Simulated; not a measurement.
C₁₀H₁₅Br₃Zr⁻, that is ZrCp*Br3 with one electron more. The state is a doublet with charge -1. Geometry PBE-D4/def2-SVP, that of the neutral singlet; atoms count from 1.

```xyz
29

Zr    0.0679    1.1273    1.4934
C    -1.4365    1.5803   -1.7401
C    -0.6512    0.6527   -0.8632
C     0.7816    0.5391   -0.8284
C     1.7463    1.4076   -1.5809
C     1.1191   -0.5899   -0.0043
C     2.4907   -1.1609    0.1987
C    -0.1049   -1.1636    0.4850
C    -0.2155   -2.4271    1.2851
C    -1.1982   -0.3900   -0.0383
C    -2.6584   -0.6627    0.1723
H    -1.6135    1.1027   -2.7285
H    -0.9049    2.5341   -1.9184
H    -2.4234    1.8287   -1.3059
H     2.7403    1.4316   -1.0955
H     1.3854    2.4519   -1.6585
H     1.8861    1.0306   -2.6173
H     2.6001   -1.6377    1.1918
H     2.6958   -1.9401   -0.5674
H     3.2771   -0.3879    0.1140
H     0.6351   -2.5536    1.9825
H    -0.2213   -3.3083    0.6073
H    -1.1437   -2.4562    1.8858
H    -2.8435   -1.1878    1.1284
H    -3.0589   -1.2998   -0.6459
H    -3.2544    0.2708    0.1814
Br    2.4285    1.7093    2.1994
Br   -1.0530    0.1428    3.5391
Br   -1.0725    3.3561    1.1286
```

In the def2 sets Zr takes a core potential; there is no spin–orbit coupling. Single mean-field runs in def2-TZVP are fitted with def2-universal-jkfit. The highest occupied level of the charge -1 doublet lies above zero (up to 0.48 eV). By energy differences its removal costs 0.83 eV (vertical, to the charge 0 singlet, at PBE0-D4/def2-TZVP); self-interaction error and the lack of diffuse functions both raise the level.

(1) Estimate the Mulliken populations from the PBE0/def2-TZVP orbitals of the program.

(2) Where does the spin sit?

(3) And the Mayer bond orders between bonded heavy atoms (over 0.3)?

Answers

(1) 
```tsv
atom	charge (e)	spin (α − β)	d electrons
Zr1	0.87	0.85	2.26
C2	-0.39	0.00	–
C3	-0.10	0.02	–
C4	0.10	0.05	–
C5	-0.44	-0.01	–
C6	-0.05	0.00	–
C7	-0.40	0.00	–
C8	-0.04	-0.01	–
C9	-0.40	0.00	–
C10	0.10	0.03	–
C11	-0.44	-0.01	–
H12	0.11	0.00	–
H13	0.13	0.00	–
H14	0.13	0.00	–
H15	0.14	0.00	–
H16	0.13	0.00	–
H17	0.11	0.01	–
H18	0.12	0.00	–
H19	0.10	0.00	–
H20	0.13	0.00	–
H21	0.13	0.00	–
H22	0.11	0.00	–
H23	0.13	0.00	–
H24	0.14	0.00	–
H25	0.11	0.00	–
H26	0.13	0.00	–
Br27	-0.55	0.02	–
Br28	-0.55	0.02	–
Br29	-0.55	0.02	–
```
Mulliken values and Mayer orders depend strongly on the basis.

(2) Summed by element: Zr 0.85, C 0.07, H 0.03, Br 0.05, of 1 unpaired in all. Largest on single atoms: Zr1 0.85, C4 0.05, C10 0.03.

(3) Zr1–C3 0.37 (2.51 Å); Zr1–C4 0.30 (2.50 Å); Zr1–Br27 0.81 (2.53 Å); Zr1–Br28 0.81 (2.53 Å); Zr1–Br29 0.84 (2.53 Å); C2–C3 0.97 (1.50 Å); C3–C4 1.17 (1.44 Å); C3–C10 1.18 (1.44 Å); C4–C5 0.93 (1.50 Å); C4–C6 1.21 (1.44 Å); C6–C7 0.96 (1.50 Å); C6–C8 1.24 (1.44 Å); C8–C9 0.96 (1.50 Å); C8–C10 1.22 (1.44 Å); C10–C11 0.93 (1.50 Å).
